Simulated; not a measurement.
The numbers below are computed, except where a source is named.
Problem. These are the eigenvalues of the occupied orbitals of an atom or ion with whole-number occupations (eV). Level of theory: non-relativistic Kohn-Sham, LDA (Slater exchange, Perdew-Wang correlation), spin-unpolarised, spherical densities, point nucleus (a radial shooting solver on a logarithmic mesh with Libxc functionals).

1s: -114763.3
2s: -22343.40
2p: -21745.08
3s: -7649.039
3p: -7362.188
3d: -6830.554
4s: -3583.413
4p: -3449.998
4d: -3209.680

Which element is it, and in what charge state? The configuration may be excited.

Solution. Z = 97, berkelium, charge +53: Bk53+ in [Kr] 4d8. The list shows which subshells hold electrons but not how many an open one holds; the 1s level, -4217.5 hartree, gives Z - s = 91.8 by -(Z - s)^2/2, which with screening narrows Z to a few neighbours, and the depths of the outer levels then fix element, charge and occupations together.

Timing: the calculation behind this took 0.09 s on one thread (processor not recorded).
